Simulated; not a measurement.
A set of 12 reactions (ligand exchange), with CCSD(T)/CBS values in kJ/mol:

| reaction | ΔE |
| --- | --- |
| `C[SiH2][AlH][CH2]Cl` + `N[SiH](O)O` → `C[SiH2]N[SiH](O)O` + `[AlH2][CH2]Cl` | -36.4 |
| `C[CH2][Mg][F]` + NH₃ → `C[CH2][Mg][NH2]` + H–F | 125.8 |
| `O[SiH2][SiH2][SiH2]Cl` + `N[Si](O)(O)O` → `O[SiH2]N[Si](O)(O)O` + `[SiH3][SiH2]Cl` | -84.5 |
| `OC[SiH](F)CF` + NH₃ → `N[SiH](F)CO` + `CF` | -91.0 |
| `N#C[SiH2][GaH2]` + HCl → `N#C[SiH2]Cl` + `[GaH3]` | -64.3 |
| `O=C=C=C[SiH3]` + `[AlH2][O]CS` → `[AlH2][O]CS[SiH3]` + `C=C=C=O` | -57.4 |
| `BO[SiH2]C` + `BNC` → `BN(C)[SiH2]C` + `BO` | 48.5 |
| `C[SiH](S)Cl` + H–F → `C[SiH](F)S` + HCl | -37.9 |
| `IB1C[SiH2]1` + HBr → `BrB1C[SiH2]1` + HI | -5.9 |
| `CBO[SiH2][SiH3]` + `[CH2]1[NH][AlH]1` → `[SiH3][SiH2][N]1[CH2][AlH]1` + `CBO` | 3.7 |
| `[SiH3][SiH2][SiH2][SiH3]` + `BS` → `BS[SiH2][SiH2][SiH3]` + SiH₄ | -45.7 |
| `OCSP` + `CCN[SiH3]` → `CCN([SiH3])P` + `OCS` | 28.5 |

Gas-phase electronic energies from the program, PBE0-D4/def2-TZVP geometries. CBS: MP2 limit from def2 TZ/QZ plus the TZ coupled-cluster correction, frozen cores. This one scheme is used for every species. DFT in def2-TZVPP. B3LYP here is the variant with VWN-RPA as its local correlation; programs differ in this. def2 core potentials past Kr. For Br, Ga, I, Mg outer-core shells are correlated without core-valence functions, which leaves a few kJ/mol of doubt a bond. Scalar relativity is left out up to krypton. Each species was taken in one conformer, which may not be the lowest. Close contacts that the SMILES don't draw, and that count in the energies: Cl···Al 2.46 Å in `C[SiH2][AlH][CH2]Cl`; S···Al 2.54 Å in `[AlH2][O]CS`; S···Al 2.50 Å in `[AlH2][O]CS[SiH3]`.

Question: Give the mean, mean absolute and largest difference (level minus CCSD(T)/CBS, kJ/mol) for: r2SCAN-D4, PBE0-D4, ωB97X-V, ωB97M-V, B2PLYP, r2SCAN, B3LYP, CCSD/def2-TZVPP, CCSD(T)/def2-TZVPP, HF/def2-QZVPP, SCS-MP2/def2-QZVPP, HF/CBS(def2), MP2/CBS(def2), CCSD/CBS(def2). (Best estimate.)

Answer: Computed: 
| level | mean | mean absolute | largest |
| --- | --- | --- | --- |
| r2SCAN-D4 | 3.2 | 4.7 | 10.9 |
| PBE0-D4 | 4.8 | 6.2 | 15.1 |
| ωB97X-V | 0.4 | 3.0 | 7.9 |
| ωB97M-V | -1.4 | 3.0 | -6.2 |
| B2PLYP | 0.5 | 4.1 | -8.1 |
| r2SCAN | 3.6 | 5.3 | 11.9 |
| B3LYP | 3.3 | 6.7 | 12.0 |
| CCSD/def2-TZVPP | -1.1 | 3.1 | -7.1 |
| CCSD(T)/def2-TZVPP | -0.6 | 2.3 | -4.5 |
| HF/def2-QZVPP | -4.5 | 13.0 | -27.8 |
| SCS-MP2/def2-QZVPP | -3.3 | 4.7 | -11.4 |
| HF/CBS(def2) | -4.5 | 13.2 | -28.1 |
| MP2/CBS(def2) | -2.7 | 4.6 | -9.9 |
| CCSD/CBS(def2) | -0.5 | 2.1 | -5.0 |

The largest T1 diagnostic in the set is 0.018, for `C=C=C=O` (customary mark 0.02).

CCSD(T)/CBS is a level of theory with its own doubt, and the functionals carry their triple-zeta basis error, so these figures describe this set and don't rank the functionals.

Wall-clock times of runs on species here (2 to 15 atoms): PBE0-D4/def2-TZVPP single point (45 runs), 0.15 to 14 s each on 2 to 4 threads, plus one NVIDIA H100 GPU for 3 of the runs; B97M-V/def2-TZVPP single point (39 runs), 0.45 to 21 s each on 2 to 4 threads; wB97M-V/def2-TZVPP single point (45 runs), 0.55 to 24 s each on 2 to 4 threads, plus one NVIDIA H100 GPU for 3 of the runs; CCSD(T)/def2-QZVPP single point (11 runs), 0.75 to 37 s each on 2 threads, plus one NVIDIA H100 GPU for one of the runs; MP2/def2-QZVPP single point (34 runs), 4.6 to 51 s each on 2 to 4 threads, plus one NVIDIA H100 GPU for 3 of the runs; PBE0-D4/def2-TZVP vibrational analysis (39 runs), 1.2 s to 5.1 min each on 2 to 4 threads. They ran on various AMD EPYC, Arm Neoverse and Intel Xeon processors (where recorded). Some hosts and some GPUs were shared with other jobs. The program was a development build.
